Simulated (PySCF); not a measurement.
## One molecule, a ladder of functionals, a line

Molecule: SMILES OC[CH2][GeH]([F])[F], C₂H₆F₂GeO.

Geometry:
```csv
atom,x (Å),y (Å),z (Å)
O1,1.209,0.421,-1.071
C2,1.227,0.148,0.315
C3,0.053,-0.773,0.571
Ge4,-1.457,-0.020,-0.385
F5,-2.910,-0.587,0.386
F6,-1.461,1.685,-0.040
H7,1.737,1.204,-1.253
H8,2.181,-0.320,0.624
H9,1.098,1.074,0.903
H10,-0.200,-0.859,1.638
H11,0.243,-1.786,0.182
H12,-1.680,-0.213,-1.883
```

GIAO shieldings (ppm, equivalent atoms averaged) in PySCF on the PBE0-D3(BJ)/def2-SVP geometry, basis pcSseg-1, gas phase, non-relativistic:

```csv
functional,exact exchange (%),σ(O1),σ(C2),σ(C3),σ(Ge4)
BLYP,0,275.4,109.8,145.3,1187.6
BP86,0,281.0,115.6,150.8,1187.9
PBE,0,280.1,116.0,151.5,1197.4
B3LYP,20,285.7,116.7,151.9,1246.9
PBE0,25,291.5,123.9,159.0,1273.2
BHandHLYP,50,297.0,125.3,160.2,1339.2
HF,100,310.6,137.9,172.6,1489.4
```

**Question.** Fit each shielding as a line in the percentage of exact exchange.

**Answer.** σ(O1) = 279.8 + 0.32 x (rms 2.3 ppm); σ(C2) = 114.1 + 0.24 x (rms 2.5 ppm); σ(C3) = 149.4 + 0.23 x (rms 2.5 ppm); σ(Ge4) = 1191.4 + 2.98 x (rms 4.4 ppm). The functionals also differ in their semilocal parts, which the line can't hold; Hartree–Fock has no correlation at all.

**Question.** What does the line predict for mPW1PW91 (25 %), and what does the run give?

**Answer.** σ(O1): 287.8 predicted, 290.6 computed; σ(C2): 120.1 predicted, 122.9 computed; σ(C3): 155.2 predicted, 158.0 computed; σ(Ge4): 1265.9 predicted, 1268.6 computed ppm.

Cost: 8 timed runs behind this (inputs of 12 atoms) took 13 to 27 s of wall time each (median 23 s), on one thread of Arm Neoverse V1. For example: HF/pcSseg-1 NMR shielding, 13 s; B3LYP/pcSseg-1 NMR shielding, 21 s; BHandHLYP/pcSseg-1 NMR shielding, 23 s; mPW1PW91/pcSseg-1 NMR shielding, 23 s; BLYP/pcSseg-1 NMR shielding, 25 s; PBE/pcSseg-1 NMR shielding, 27 s. Each time covers all that its run computed. The hosts were shared, so the times are rough.
